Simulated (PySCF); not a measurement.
**How methods differ on the excitation energy of Pa**

Pa [Rn] 5f2 6d1 7s2 (high-spin determinant) → Pa [Rn] 5f1 6d2 7s2 (high-spin determinant), as a difference of total energies. Computed with PySCF 2.14 in cc-pVDZ-X2C (9s8p6d4f1g, 100 functions), with scalar relativity by spin-free X2C-1e. Correlated levels: valence: [Xe] 4f14 5d10 frozen. The calculations carry no spin-orbit coupling.

| method | excitation energy (eV) |
| --- | --- |
| UHF | -0.326 |
| MP2 (valence) | 0.040 |
| SCS-MP2 (valence) | -0.038 |
| CCSD (valence) | -0.066 |
| CCSD(T) (valence) | -0.059 |

Q: How much does correlation contribute at CCSD(T) (valence)?

A: -0.059 − (-0.326) = 0.267 eV, measured against UHF.

A first-order spin-orbit estimate (lowest level to lowest level, LS coupling) adds 0.027 eV.

One determinant can mix LS terms or lose the atom's symmetry, so its energy needn't be that of a pure term.
